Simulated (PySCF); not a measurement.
The aim was a calculation of COS, triplet, geometry from GFN2-xTB (a higher spin typed on purpose: for a closed-shell molecule this is an excited state) with PySCF with M06/def2-SV(P).

Here is a job for PySCF.
```python
from pyscf import gto, scf, dft

mol = gto.Mole()
mol.atom = '''
O    -1.61038921   -0.05734526   -0.06614538
C    -0.58674147    0.48825900    0.14288258
S     1.02522266   -0.15442449
'''
mol.basis = 'def2-sv(p)'
mol.spin = 2
mol.verbose = 4
mol.build()

mf = dft.UKS(mol)
mf.xc = 'm06'
mf.kernel()
```

Output, abridged:

```
Traceback (most recent call last):
  File "input.py", line 12, in <module>
  File "site-packages/pyscf/gto/mole.py", line 2558, in build
  File "site-packages/pyscf/gto/mole.py", line 394, in format_atom
  File "site-packages/pyscf/gto/mole.py", line 394, in <listcomp>
  File "site-packages/pyscf/gto/mole.py", line 372, in str2atm
ValueError: Coordinates error in S     1.02522266   -0.15442449
```

Problem. Why isn't this the intended calculation, and what should change?

Solution. The z coordinate of atom 3 was lost. The program stops before any SCF cycle: `ValueError: Coordinates error in S     1.02522266   -0.15442449`. Mend: give three coordinates.
```diff
-S     1.02522266   -0.15442449
+    S     1.02522266   -0.15442449   -0.02050827
 '''
```
The mended run converges to -511.13189 Eh.
